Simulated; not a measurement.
A geometry optimisation was started from the structure below. Al(OiPr)3, ligands placed rigidly round Al1: T-shaped.

```xyz
34

Al    -0.7307    -0.0667     0.2643
O     -0.7307    -0.0667     1.9228
C     -0.7914    -0.7692     3.1301
C     -0.8261    -2.2733     2.8866
C     -2.0189    -0.3043     3.9141
H      0.1156    -0.5169     3.7022
H     -1.7263    -2.5247     2.3295
H     -0.8143    -2.8190     3.8269
H      0.0352    -2.5598     2.2884
H     -1.9734     0.7721     4.0631
H     -2.9201    -0.5386     3.3521
H     -2.0609    -0.7955     4.8836
O     -0.7307    -0.0667    -1.3942
C     -1.1276     0.5000    -2.6105
C     -2.2026    -0.3800    -3.2460
C      0.0926     0.6364    -3.5212
H     -1.5494     1.4992    -2.4299
H     -1.7966    -1.3663    -3.4586
H     -2.5636     0.0663    -4.1690
H     -3.0344    -0.4905    -2.5533
H      0.8438     1.2545    -3.0352
H      0.5222    -0.3437    -3.7143
H     -0.1902     1.0961    -4.4646
O      0.9238    -0.0667     0.2643
C      2.1370     0.3673    -0.2747
C      3.0925     0.7082     0.8694
C      1.9235     1.5672    -1.1913
H      2.5625    -0.4613    -0.8612
H      2.6697     1.5094     1.4711
H      4.0549     1.0244     0.4766
H      3.2355    -0.1629     1.5044
H      1.2081     1.3027    -1.9653
H      1.5120     2.3907    -0.6110
H      2.8590     1.8783    -1.6490
```
Charge 0, spin multiplicity 1.

Does this structure survive relaxation with PBE/def2-SVP, restricted, and what comes out?

After 35 energy evaluations the energy has fallen by 77.4 kcal/mol and the intended bonds are there, in a shape that is trigonal planar. The end point (C1): very flat minimum (lowest mode 19 cm⁻¹; its symmetry is not resolved).

Final distances Al1–O2 1.712 Å, Al1–O13 1.712 Å, Al1–O24 1.711 Å; angles at Al1 120, 120, 120°.

Another start of this set ends 1.01 kcal/mol lower at this level (trigonal planar; that end against this one: another conformation, Al–O–C–C torsions 54/62/63/178° against 52/53/56/176/177/180°; C1). Bonds are judged by distance (1.2 times the sum of covalent radii, 1.32 for bridging hydrogen, 1.5 where pieces are held stiffly; atoms across a flat four-ring of two O, N, S or halogen bridges, and doubly bridged s-block atoms, are not joined).
